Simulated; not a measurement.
Input (CCSD(T)/6-31G*):

Input:
```yaml
crystal:
  periodic: [false, false, false]
  atoms:
    - {symbol: C, position_ang: [1.56741911, 0.19226190, -0.24238186]}
    - {symbol: C, position_ang: [0.25541148, 0.08046390, 0.08999925]}
    - {symbol: C, position_ang: [-0.91196046, 0.43794183, 0.72246319]}
    - {symbol: C, position_ang: [-0.97167878, -0.65593163, -0.33290280]}
    - {symbol: H, position_ang: [2.04624097, -0.53299267, -0.89217095]}
    - {symbol: H, position_ang: [2.19702805, 0.97552997, 0.17314871]}
    - {symbol: H, position_ang: [-1.42213992, 1.39605464, 0.69285021]}
    - {symbol: H, position_ang: [-1.16542224, -1.69042698, -0.02450359]}
    - {symbol: H, position_ang: [-1.29085491, -0.47658087, -1.37239106]}
basis:
  gaussian:
    orbitals: 6-31G*
total_charge: -1
magnetization: {spin_polarized: false}
correlation: {method: ccsd_t, electrons: outside_noble_gas}
```

Output:

```
Functional definition: HF
integrals: 0.05 GiB planned
736 factors; integrals over basis functions are off by at most 9.3e-4 eV
mean field: 0.16 GiB planned
mean field evaluation 1: about -4194.5844 eV, gradient 2.3e1 eV
mean field evaluation 2: about -4194.5889 eV, gradient 2.3e1 eV
mean field evaluation 4: about -4196.3345 eV, gradient 3.5e0 eV
mean field evaluation 8: about -4196.3717 eV, gradient 4.5e-4 eV
mean field evaluation 16: about -4196.3674 eV, gradient 2.1e-1 eV
mean field -4196.37165302 eV, -154.2138138455 hartree, gradient 5.1e-6 eV, S^2 0.000000; 0 other end points of the search recorded, 0 dependent functions left out
4 core orbitals not correlated
reference -4196.37165302 eV, -154.2138138455 hartree; 11, 11 occupied and 55, 55 virtual orbitals, 736 factors
second order -14.18089907 eV of doubles, -0.00000000 eV of singles
coupled cluster: 0.19 GiB planned
cycle   1  -14.53490257 eV  change   -3.5e-1 eV  update   9.9e-2
cycle   2  -14.97502250 eV  change   -4.4e-1 eV  update   2.9e-2
cycle   3  -15.07749775 eV  change   -1.0e-1 eV  update   1.6e-2
cycle   4  -15.07496727 eV  change    2.5e-3 eV  update   5.0e-3
cycle   5  -15.07434083 eV  change    6.3e-4 eV  update   2.4e-3
cycle   6  -15.07382370 eV  change    5.2e-4 eV  update   7.7e-4
cycle   7  -15.07344489 eV  change    3.8e-4 eV  update   3.3e-4
cycle   8  -15.07347995 eV  change   -3.5e-5 eV  update   1.3e-4
cycle   9  -15.07349405 eV  change   -1.4e-5 eV  update   4.6e-5
cycle  10  -15.07347775 eV  change    1.6e-5 eV  update   1.6e-5
perturbative correction -0.60808809 eV, -0.0223468249 hartree
Total energy: -4212.05321885 eV, -154.7901007605 hartree
```

It need not be the lowest isomer of its formula. Whether it binds its extra electron was not tested at this geometry.
